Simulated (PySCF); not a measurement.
C5H16BN.
Cartesian coordinates in Å at the GFN2-xTB level; atoms count from 1:
```xyz
23
C5H16BN angstrom
B     -1.8251    0.7156   -1.2627
N     -0.8931    0.1384   -0.0214
C     -1.3688   -1.1950    0.3315
C     -1.0460    1.0299    1.1235
C      0.4978    0.1032   -0.4906
C      1.5505   -0.4019    0.4981
C      2.9292   -0.3683   -0.1524
H     -1.6833   -0.0422   -2.1720
H     -2.9464    0.7329   -0.8574
H     -1.4166    1.8074   -1.5123
H     -2.4372   -1.1465    0.5298
H     -0.8603   -1.5871    1.2163
H     -1.2108   -1.8678   -0.5081
H     -0.6475    2.0101    0.8728
H     -0.5377    0.6434    2.0109
H     -2.1055    1.1420    1.3431
H      0.5168   -0.5224   -1.3854
H      0.7554    1.1178   -0.8013
H      1.5697    0.2231    1.3928
H      1.3317   -1.4270    0.8028
H      3.6874   -0.7263    0.5396
H      2.9484   -0.9980   -1.0386
H      3.1867    0.6456   -0.4490
```

PySCF, density fitting, gas phase, GFN2-xTB geometry. The standard run uses grid level 2 after a coarse-grid start, the def2-universal JK fitting basis (with tight functions added where the orbital basis needs them), an energy threshold of 1e-9 Eh and DIIS. The changed runs have no coarse-grid stage.

Standard PBE0/pcSseg-1: E = -279.366336 Eh, HOMO -7.612 eV, LUMO 1.004 eV, dipole 5.370 D, 13 cycles (coarse-grid cycles included). What changes at PBE0/pcSseg-1 with: start guess random, at most 77 cycles?

E = -279.366336 Eh (0.000 mEh), HOMO -7.612 eV (0.000), LUMO 1.004 eV (0.000), dipole 5.370 D (0.000), 17 SCF cycles. The result matches the standard run within 0.02 mEh and 0.003 eV; such settings steer the iterations and don't enter the energy expression.

The cycles:
```
cycle   1  E = -218.7635583735  dE = -1.923e+02  |g| = 1.565e+01  |ddm| = 1.851e+02
cycle   2  E = -167.9609822435  dE =  5.080e+01  |g| = 1.126e+01  |ddm| = 2.383e+02
cycle   3  E = -235.1240864969  dE = -6.716e+01  |g| = 1.001e+01  |ddm| = 2.386e+02
cycle   4  E = -243.8653687117  dE = -8.741e+00  |g| = 9.435e+00  |ddm| = 2.226e+01
cycle   5  E = -268.2276579214  dE = -2.436e+01  |g| = 5.246e+00  |ddm| = 1.901e+01
cycle   6  E = -269.6302823254  dE = -1.403e+00  |g| = 4.626e+00  |ddm| = 2.008e+01
cycle   7  E = -278.8731681727  dE = -9.243e+00  |g| = 1.295e+00  |ddm| = 1.273e+01
cycle   8  E = -279.1918469247  dE = -3.187e-01  |g| = 8.369e-01  |ddm| = 1.999e+00
cycle   9  E = -279.3564044311  dE = -1.646e-01  |g| = 1.767e-01  |ddm| = 7.629e-01
cycle  10  E = -279.3648103555  dE = -8.406e-03  |g| = 7.228e-02  |ddm| = 2.295e-01
cycle  11  E = -279.3661371261  dE = -1.327e-03  |g| = 3.020e-02  |ddm| = 9.822e-02
cycle  12  E = -279.3663191961  dE = -1.821e-04  |g| = 8.633e-03  |ddm| = 2.999e-02
cycle  13  E = -279.3663345357  dE = -1.534e-05  |g| = 2.157e-03  |ddm| = 7.876e-03
cycle  14  E = -279.3663356987  dE = -1.163e-06  |g| = 5.095e-04  |ddm| = 2.365e-03
cycle  15  E = -279.3663357595  dE = -6.077e-08  |g| = 1.039e-04  |ddm| = 4.566e-04
cycle  16  E = -279.3663357616  dE = -2.198e-09  |g| = 3.560e-05  |ddm| = 1.065e-04
cycle  17  E = -279.3663357620  dE = -3.314e-10  |g| = 5.558e-06  |ddm| = 4.333e-05
```

Run times: of two timed runs behind this (PBE0/pcSseg-1 NMR shielding; inputs of 23 atoms), the shorter took 36 s of wall time and the longer 38 s, on one thread of Arm Neoverse V2 (where recorded). Some hosts were shared, so the times are rough.
